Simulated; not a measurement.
C4H12F4S2Sn⁺, that is trans-Sn(SMe2)2F4 with one electron fewer. Charge 1, multiplicity 2. Geometry PBE-D4/def2-SVP, that of the neutral singlet; atoms count from 1.

| atom | x (Å) | y (Å) | z (Å) |
| --- | --- | --- | --- |
| Sn1 | 0.0013 | -0.0018 | 0.0028 |
| S2 | -0.6838 | -2.5569 | 0.1636 |
| C3 | -1.4313 | -2.4308 | 1.8242 |
| C4 | 0.9923 | -3.1578 | 0.5655 |
| H5 | -0.7356 | -1.8664 | 2.4743 |
| H6 | -1.6479 | -3.4452 | 2.2101 |
| H7 | -2.3599 | -1.8437 | 1.6966 |
| H8 | 1.4106 | -2.5101 | 1.3598 |
| H9 | 0.9411 | -4.2219 | 0.8659 |
| H10 | 1.5913 | -3.0298 | -0.3554 |
| S11 | 0.6786 | 2.5552 | -0.1636 |
| C12 | -0.9957 | 3.1582 | -0.5712 |
| C13 | 1.4330 | 2.4324 | -1.8214 |
| H14 | -1.4109 | 2.5119 | -1.3681 |
| H15 | -0.9432 | 4.2227 | -0.8690 |
| H16 | -1.5982 | 3.0279 | 0.3471 |
| H17 | 0.7402 | 1.8689 | -2.4754 |
| H18 | 1.6505 | 3.4477 | -2.2048 |
| H19 | 2.3616 | 1.8458 | -1.6911 |
| F20 | -0.8407 | 0.2792 | -1.7880 |
| F21 | 0.8444 | -0.2816 | 1.7933 |
| F22 | 1.7087 | -0.5137 | -0.8812 |
| F23 | -1.7067 | 0.5095 | 0.8861 |

In the def2 sets Sn takes a core potential; there is no spin–orbit coupling.

(1) Estimate the Mulliken populations from the PBE0/def2-SVP orbitals of the program.

(2) Where does the spin sit?

(3) And the Mayer bond orders between heavy atoms (over 0.3)?

## Answers

(1) 
```csv
atom,charge (e),spin (α − β)
Sn1,1.27,-0.02
S2,0.06,0.39
C3,-0.20,-0.01
C4,-0.20,-0.01
H5,0.17,0.02
H6,0.16,0.01
H7,0.17,0.00
H8,0.17,0.02
H9,0.16,0.01
H10,0.17,0.00
S11,0.06,0.39
C12,-0.20,-0.01
C13,-0.20,-0.01
H14,0.17,0.02
H15,0.16,0.01
H16,0.17,0.00
H17,0.17,0.02
H18,0.16,0.01
H19,0.17,0.00
F20,-0.40,0.02
F21,-0.40,0.02
F22,-0.39,0.04
F23,-0.39,0.05
```
Mulliken values depend strongly on the basis.

(2) Summed by element: Sn -0.02, S 0.78, C -0.04, H 0.14, F 0.13, of 1 unpaired in all. Largest on single atoms: S11 0.39, S2 0.39, F23 0.05.

(3) Sn1–S2 0.35 (2.65 Å); Sn1–S11 0.35 (2.65 Å); Sn1–F20 0.81 (2.00 Å); Sn1–F21 0.81 (2.00 Å); Sn1–F22 0.82 (1.99 Å); Sn1–F23 0.82 (1.99 Å); S2–C3 0.96 (1.83 Å); S2–C4 0.96 (1.83 Å); S11–C12 0.96 (1.83 Å); S11–C13 0.96 (1.83 Å).
